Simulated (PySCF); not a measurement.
Geometry:
| atom | x (Å) | y (Å) | z (Å) |
| --- | --- | --- | --- |
| C1 | -1.592 | 1.985 | 1.896 |
| C2 | -1.183 | 1.362 | 0.934 |
| Si3 | -0.597 | 0.414 | -0.517 |
| O4 | -1.291 | -1.076 | -0.507 |
| C5 | -2.577 | -1.453 | -0.093 |
| N6 | 1.143 | 0.193 | -0.400 |
| C7 | 1.871 | -0.274 | 0.681 |
| C8 | 3.178 | -0.303 | 0.273 |
| N9 | 3.285 | 0.128 | -1.024 |
| C10 | 2.069 | 0.413 | -1.395 |
| H11 | -1.945 | 2.537 | 2.750 |
| H12 | -0.824 | 1.154 | -1.781 |
| H13 | -2.930 | -0.847 | 0.760 |
| H14 | -2.552 | -2.508 | 0.218 |
| H15 | -3.304 | -1.354 | -0.917 |
| H16 | 1.396 | -0.529 | 1.626 |
| H17 | 4.050 | -0.613 | 0.848 |
| H18 | 1.776 | 0.788 | -2.377 |

Geometry: PBE0-D3(BJ)/def2-SVP; GIAO shifts from PySCF, gas phase, non-relativistic, averaged over equivalent atoms.

At PBE0/pcSseg-1 (217 basis functions, 82 s wall time on 1 thread of an Intel Xeon, shared host):
| atoms | δ (ppm) |
| --- | --- |
| C10 | 142.9 |
| C8 | 138.2 |
| C7 | 123.8 |
| C1 | 105.7 |
| C2 | 82.9 |
| C5 | 52.4 |
| Si3 | -49.5 |
| O4 | 27.7 |
| N9 | 310.3 |
| N6 | 200.8 |
| H18 | 7.36 |
| H17 | 7.33 |
| H16 | 7.16 |
| H12 | 5.06 |
| H13/H14/H15 | 3.84 |
| H11 | 2.56 |

Scale: TMS for ¹³C (σref 184.41) and ²⁹Si (σref 351.99) and ¹H (σref 31.27); ¹⁷O (σref 334.56) against H2O; ¹⁵N (σref 265.67) vs NH3 (reference shieldings calculated alike).

**Question.** Predict the values at mPW1PW91/pcSseg-1 on the same geometry.

**Answer.** 
| atoms | δ at mPW1PW91/pcSseg-1 | change |
| --- | --- | --- |
| C10 | 143.1 | +0.2 |
| C8 | 138.3 | +0.1 |
| C7 | 124.0 | +0.2 |
| C1 | 105.3 | -0.4 |
| C2 | 82.4 | -0.5 |
| C5 | 52.6 | +0.2 |
| Si3 | -50.3 | -0.8 |
| O4 | 26.9 | -0.8 |
| N9 | 310.2 | -0.1 |
| N6 | 200.0 | -0.8 |
| H18 | 7.35 | -0.01 |
| H17 | 7.32 | -0.01 |
| H16 | 7.14 | -0.02 |
| H12 | 5.02 | -0.04 |
| H13/H14/H15 | 3.83 | -0.01 |
| H11 | 2.55 | -0.01 |

Chemical shifts δ = σref − σ; ¹³C (183.54 ppm) and ²⁹Si (350.83 ppm) and ¹H (31.32 ppm) vs TMS; H2O for ¹⁷O (333.30 ppm); NH3 for ¹⁵N (264.17 ppm), all at this level.

The largest change is at O4 (oxygen bonded to C, Si). Cost: 217 basis functions, 66 s wall time on 1 thread of an Intel Xeon, shared host. The order of the carbon signals is the same at both levels.

Experimental scales use liquid or dissolved standards, which lie at an offset from isolated NH3 (liquid NH3: subtract about 20 ppm) and H2O (liquid H2O: subtract about 36 ppm). Unscaled 15N shifts of sp2 nitrogen come out 20 to 40 ppm too high even then.
